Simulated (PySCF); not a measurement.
## Spin-rotation constants: `C[N]1=CC=[N](C)->[Ni]<-1([Cl])[Cl]`, C4H8Cl2N2Ni

Geometry (Å), atoms numbered from 1 in this order:
```xyz
17

Ni   -0.9700   -0.9719    0.0138
N     0.9854   -0.8607   -0.0070
C     1.9586   -1.9105   -0.0132
C     1.3757    0.3634   -0.0109
C     0.3612    1.3755   -0.0057
N    -0.8621    0.9826    0.0059
C    -1.9132    1.9543    0.0075
H     1.8125   -2.5364    0.8690
H     2.9806   -1.5178   -0.0312
H     1.7862   -2.5505   -0.8805
H     2.4297    0.6400   -0.0185
H     0.6352    2.4301   -0.0131
H    -1.5221    2.9772   -0.0024
H    -2.5524    1.7884   -0.8615
H    -2.5394    1.8002    0.8880
Cl   -2.9974   -0.9640    0.0470
Cl   -0.9685   -2.9999    0.0130
```

The calculation used PySCF 2.14.0, GIAO B3LYP/def2-SVP (def2-TZVP on Ni) magnetisability, rotational g tensor and spin-rotation constants, non-relativistic, gas phase. Geometry: GFN2-xTB.

(1) Give the nuclear spin-rotation constants along the inertial axes (H = +C I·J) beside the isotropic shieldings.

Answers

(1) Rotational constants 1.1417, 1.1261, 0.5709 GHz. A star marks the isotopologue with that one atom substituted, in its own axes.
| atom | isotope | Caa (kHz) | Cbb (kHz) | Ccc (kHz) | mean (kHz) | σ (ppm) |
| --- | --- | --- | --- | --- | --- | --- |
| N2 | 14N | 0.287 | 0.230 | 0.011 | 0.176 | -35.5 |
| N6 | 14N | 0.289 | 0.229 | 0.011 | 0.176 | -35.9 |
| H8 | 1H | -0.075 | -0.087 | -0.007 | -0.057 | 27.6 |
| H9 | 1H | -0.065 | 0.008 | -0.076 | -0.044 | 29.0 |
| H10 | 1H | -0.074 | -0.085 | -0.008 | -0.056 | 27.5 |
| H11 | 1H | -0.035 | 0.051 | -0.075 | -0.020 | 24.7 |
| H12 | 1H | -0.043 | 0.059 | -0.075 | -0.020 | 24.7 |
| H13 | 1H | -0.070 | 0.013 | -0.076 | -0.044 | 29.0 |
| H14 | 1H | -0.073 | -0.089 | -0.007 | -0.056 | 27.6 |
| H15 | 1H | -0.071 | -0.089 | -0.008 | -0.056 | 27.6 |
| Cl16 | 35Cl | 0.076 | 0.160 | -0.155 | 0.027 | 1179.6 |
| Cl17 | 35Cl | 0.069 | 0.166 | -0.156 | 0.027 | 1180.2 |
| Ni1 | 61Ni* | -5.309 | -3.386 | -4.218 | -4.304 | -6926.3 |
| C3 | 13C* | 0.172 | 0.213 | 0.109 | 0.165 | 143.5 |
| C4 | 13C* | 0.528 | 0.376 | 0.110 | 0.338 | 42.5 |

For the geometry as given, no vibrational averaging.

Cost: the PySCF run behind this (17 atoms in its input) took 2.5 min of wall time on one thread of Arm Neoverse V1, with a peak memory of 1.3 GiB. The host was shared with other jobs.
